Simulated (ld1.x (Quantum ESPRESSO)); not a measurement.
Pseudopotential generation for hafnium: PAW, PBEsol, scalar-relativistic.

```
Element                 : hafnium
Generator               : ld1.x (Quantum ESPRESSO) 7.5
Type                    : PAW
Functional              : PBEsol
Relativity              : scalar-relativistic
Frozen core             : [Kr] 4d10 4f14
Valence charge          : 12
Reference configuration : 5s2 5p6 5d2 6s2 6p0
Partial waves           : 5s (bound): rcut 1.70, rcutus 2.10 bohr; 6s (bound): rcut 1.70, rcutus 2.10 bohr; 5p (bound): rcut 1.95, rcutus 2.10 bohr; 6p (bound, empty): rcut 1.95, rcutus 2.10 bohr; 5d (bound): rcut 2.05, rcutus 2.45 bohr; 5d channel at 2.2 Ry: rcut 2.05, rcutus 2.45 bohr
Local potential         : all-electron potential smoothed inside 1.95 bohr (lloc = -1)
Core correction         : Bessel-smoothed model core inside 1.25 bohr
Augmentation charge     : BESSEL, radius 1.75 bohr
```

What the tests gave:

* Configuration tests: test run stopped at test 1 of 7 (negative rho)
* Lowest eigenvalue of the overlap operator: -4.16 (d channel); it is negative, so in a basis up to 400 Ry S is not positive definite and the file is unfit for use

The ghost test of this file was not conclusive. Its overlap operator is not positive definite in a basis up to 400 Ry (lowest eigenvalue p -0.66, d -4.16), so the file is unfit for use: the generalised eigenproblem breaks down once the basis is large enough, and its test numbers describe a broken file.

Generation and tests took about 1.5 s on one core of a shared server CPU.
